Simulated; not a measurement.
`[SiH3]BCBr` + NH₃ → `NBCBr` + SiH₄  (cleavage of the B–Si bond)

Calculated with an electronic-structure code (gas phase, PBE0-D4/def2-TZVP geometries, no zero-point term in ΔE). CCSD(T)/CBS is the MP2 limit (def2-TZVPP, def2-QZVPP) plus CCSD(T) − MP2 in def2-TZVPP, frozen cores. This one scheme is used for every species. For Br outer-core shells are correlated without core-valence functions, which leaves a few kJ/mol of doubt a bond. Scalar relativity is left out up to krypton. One conformer a species, not always the lowest. Close contacts that the SMILES don't draw, and that count in the energies: Br···B 2.29 Å in `[SiH3]BCBr`.

`[SiH3]BCBr`:

Z-matrix (Å, degrees):
```
Si
B 1 2.010
H 1 1.494 2 109.4
H 1 1.492 2 111.9 3 118.8
H 1 1.489 2 112.7 3 -119.2
C 2 1.557 1 121.3 3 -103.7
Br 2 2.295 1 108.7 3 -167.5
H 2 1.196 1 121.3 3 70.4
H 6 1.086 2 121.3 1 8.7
H 6 1.086 2 120.9 1 162.8
```

NH₃:

Cartesian coordinates in Å:
```
N -0.267 -0.088 -0.018
H 0.137 0.071 -0.932
H -0.191 0.781 0.496
H 0.321 -0.765 0.453
```

`NBCBr`:

Z-matrix (Å, degrees):
```
C
B 1 1.573
Br 1 1.953 2 114.8
H 1 1.091 2 111.5 3 -120.2
H 1 1.091 2 111.5 3 120.2
N 2 1.380 1 122.7 3 0.0
H 2 1.200 1 117.7 3 -180.0
H 6 1.009 2 121.6 1 0.1
H 6 1.005 2 123.6 1 -179.9
```

SiH₄:

Cartesian coordinates in Å:
```
Si 0.000 0.000 0.000
H -1.412 -0.413 -0.201
H 0.058 1.464 0.241
H 0.791 -0.334 -1.211
H 0.563 -0.717 1.172
```

```json
{"species": "`[SiH3]BCBr`", "SCS-MP2/def2-QZVPP energy (Eh)": "-2928.44797"}
{"species": "NH₃", "SCS-MP2/def2-QZVPP energy (Eh)": "-56.47914"}
{"species": "`NBCBr`", "SCS-MP2/def2-QZVPP energy (Eh)": "-2693.54813"}
{"species": "SiH₄", "SCS-MP2/def2-QZVPP energy (Eh)": "-291.43864"}
```

Work out ΔE.

ΔE = (-2693.54813) + (-291.43864) − (-2928.44797) − (-56.47914) = -0.05966 Eh = -1.62 eV. CCSD(T)/CBS gives -1.55 eV.

Largest T1 diagnostic among the species: 0.011.

From BLYP to BHLYP (50 % exact exchange), in def2-TZVPP and without D4, ΔE moves by −0.09 eV. At CCSD(T), def2-SVP lies −0.28 eV from the extrapolated value and def2-TZVPP −0.02 eV.

Wall-clock times of runs on species here (4 to 10 atoms): PBE0-D4/def2-TZVPP single point (4 runs), 0.45 to 3.2 s each on 2 to 4 threads; CCSD(T)/def2-SVP single point (4 runs), 0.15 to 5 s each on 2 to 4 threads; CCSD(T)/def2-QZVPP single point (2 runs), 10 to 12 s each on 2 threads; MP2/def2-QZVPP single point (2 runs), 19 to 22 s each on 4 threads; PBE0-D4/def2-TZVP vibrational analysis (4 runs), 7.5 s to 2.1 min each on 2 to 4 threads; CCSD(T)/def2-TZVPP single point (4 runs), 1 s to 2.3 min each on 2 to 4 threads. They ran on various AMD EPYC and Arm Neoverse processors (where recorded). Some hosts were shared, and the program was a development build.
